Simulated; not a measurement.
Reactions of CH3FOSSi (`O[SiH]1SC1F`).

Program: an electronic-structure code. Geometries: PBE0-D4/def2-TZVP. ΔE: electronic, gas phase. CBS: MP2 limit from def2 TZ/QZ plus the TZ coupled-cluster correction, frozen cores. This one scheme is used for every species, atoms too. No spin–orbit coupling; open shells (•) take unrestricted orbitals. Spin–orbit coupling would lower the free atoms: a little for C, F, O, S, Si. One conformer a species, not always the lowest.

(1) Order these by ΔE at CCSD(T)/CBS, lowest first. (Estimate.)
A. `O[Si@H]1S[C@H]1F` + CH₄ → `C[Si@H]1S[C@H]1F` + H₂O
B. `O[Si@H]1S[C@H]1F` + NH₃ → `N[Si@@H]1S[C@@H]1F` + H₂O
C. `O[Si@H]1S[C@H]1F` + H₂ → `FC1[SiH2]S1` + H₂O
D. `O[Si@H]1S[C@H]1F` → C• + F• + 3 H• + O• + S• + Si•
E. `O[Si@H]1S[C@H]1F` + H–F → `F[C@H]1S[Si@@H]1F` + H₂O
F. `O[Si@H]1S[C@H]1F` + H₂ → `O[SiH]1CS1` + H–F
G. `O[Si@H]1S[C@H]1F` + H₂O → `O[C@@H]1S[Si@@H]1O` + H–F

Largest T1 diagnostic: 0.014, for `FC1[SiH2]S1`.

Answers

(1) F (-119.0 kJ/mol), E (-28.0 kJ/mol), G (-12.2 kJ/mol), B (+38.1 kJ/mol), C (+83.2 kJ/mol), A (+97.6 kJ/mol), D (+2947.6 kJ/mol).

Wall times of runs on species here: PBE0-D4/def2-TZVP relaxation (12 runs), 0.15 to 47 s each. They ran on 2 to 4 threads of various AMD EPYC, Arm Neoverse and Intel Xeon processors (where recorded). Some shared hosts; development build.
